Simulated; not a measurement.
Reactions of Cl$_{3}$HfI, SMILES `[Cl][Hf]([Cl])([Cl])[I]`.

Program: an electronic-structure code. Geometries: PBE0-D4/def2-TZVP. ΔE: electronic, gas phase. CBS: MP2 limit from def2 TZ/QZ plus the TZ coupled-cluster correction, frozen cores. Elements past krypton have def2 core potentials. For Ge, Hf, I, Se, Zr outer-core shells are correlated without core-valence functions, which leaves a few kJ/mol of doubt a bond. Scalar relativity is left out up to krypton. Each species was taken in one conformer, which may not be the lowest.

(1) Order these by ΔE at CCSD(T)/CBS, lowest first. (Estimate.)
A. `[Cl][Hf]([Cl])([Cl])[I]` + `CCNC` → `CC[N](C)[Hf]([Cl])([Cl])[Cl]` + HI
B. `[Cl][Hf]([Cl])([Cl])[I]` + `F[SiH]1CO1` → `[F][Hf]([Cl])([Cl])[Cl]` + `I[SiH]1CO1`
C. `[Cl][Hf]([Cl])([Cl])[I]` + `CB[SiH](O)Cl` → `[Cl][Hf]([Cl])([Cl])[Cl]` + `CB[SiH](O)I`
D. `[Cl][Hf]([Cl])([Cl])[I]` + `CC[N](C)[Ge]([Cl])([Cl])[Cl]` → `CC[N](C)[Hf]([Cl])([Cl])[Cl]` + `[Cl][Ge]([Cl])([Cl])[I]`
E. `[Cl][Hf]([Cl])([Cl])[I]` + `[OH][Zr]([OH])([OH])[Cl]` → `[OH][Hf]([Cl])([Cl])[I]` + `[OH][Zr]([OH])([Cl])[Cl]`
F. `[Cl][Hf]([Cl])([Cl])[I]` + `[F][GeH2][O][SiH3]` → `[SiH3][O][Hf]([Cl])([Cl])[Cl]` + `[F][GeH2][I]`
G. `[Cl][Hf]([Cl])([Cl])[I]` + `COC(F)F` → `C[O][Hf]([Cl])([Cl])[Cl]` + `FC(F)I`
H. `[Cl][Hf]([Cl])([Cl])[I]` + `C[SeH]` → `C[Se][Hf]([Cl])([Cl])[Cl]` + HI

Largest T1 diagnostic: 0.016, for `[OH][Zr]([OH])([OH])[Cl]`.

Answers

(1) F (-0.47 eV), E (-0.20 eV), C (-0.08 eV), D (+0.16 eV), B (+0.29 eV), G (+0.40 eV), H (+0.50 eV), A (+0.64 eV).

Wall times of runs on species here (2 to 16 atoms): PBE0-D4/def2-TZVP relaxation (23 runs), 2 s to 4.8 min each on 2 to 4 threads, plus one NVIDIA H100 GPU for 6 of the runs; PBE0-D4/def2-TZVP vibrational analysis (19 runs), 3.6 s to 4.1 min each on 2 to 4 threads, plus one NVIDIA H100 GPU for 4 of the runs. They ran on various AMD EPYC, Arm Neoverse and Intel Xeon processors (where recorded). Some hosts and some GPUs were shared, so the times are rough. The program was a development build.
